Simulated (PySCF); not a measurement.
# `C[O](C)->[In]([F])([F])[F]`, C$_{2}$H$_{6}$F$_{3}$InO: shieldings with and without spin–orbit coupling

Bonds: In1-O2 2.225 Å, In1-F11 1.958 Å, In1-F12 1.950 Å, In1-F13 1.956 Å, O2-C3 1.418 Å, O2-C4 1.418 Å. C3 carries H5, H6, H7; C4 carries H8, H9, H10.

Level of theory for the GIAO shieldings: PBE0/pcSseg-1 (x2c-TZVPall-2c with s functions decontracted on In), no solvent, finite nuclei, PBE0-D3(BJ)/def2-SVP geometry (PySCF 2.14.0).

Equivalent atoms are averaged.

Isotropic shieldings, scalar-relativistic X2C:
| atoms | σ (ppm) |
| --- | --- |
| In1 | 3548 |
| F11/F12/F13 | 404.3 |
| O2 | 328.2 |
| C3/C4 | 121.8 |
| H5/H6/H7/H8/H9/H10 | 27.50 |

Question: What does spin–orbit coupling add to each value?

Answer: 
```json
{"atoms": "In1", "place against the nearest atom past Zn": "itself", "spin change": "+830", "σ, full (ppm)": "4378"}
{"atoms": "F11/F12/F13", "place against the nearest atom past Zn": "bonded", "spin change": "+1.1", "σ, full (ppm)": "405.4"}
{"atoms": "O2", "place against the nearest atom past Zn": "bonded", "spin change": "-0.5", "σ, full (ppm)": "327.7"}
{"atoms": "C3/C4", "place against the nearest atom past Zn": "2 bonds away", "spin change": "+0.7", "σ, full (ppm)": "122.5"}
{"atoms": "H5/H6/H7/H8/H9/H10", "place against the nearest atom past Zn": "3 bonds away", "spin change": "+0.01", "σ, full (ppm)": "27.51"}
```

Spin change: spin–orbit X2C less spin-free X2C; at a heavy nucleus it also holds the spin-dependent field terms, which shield all compounds of the element alike (a few ppm at F already). Among H and C the largest spin change is at C3/C4 (2 bonds away): shielded by 0.7 ppm, so its chemical shift falls against a spin-free estimate.

Question: How much does spin–orbit coupling lower the total energy, and what happens to the HOMO–LUMO gap?

Answer: With screened-nuclear spin–orbit coupling the energy falls by 19.7 eV, nearly all of it in the cores of the heavy atoms; the gap stays at 7.45 eV.

Cost: of two timed runs behind this (inputs of 13 atoms), the shorter took 69 s of wall time and the longer 3.4 min, on one thread of Arm Neoverse V2. The hosts were shared with other jobs.
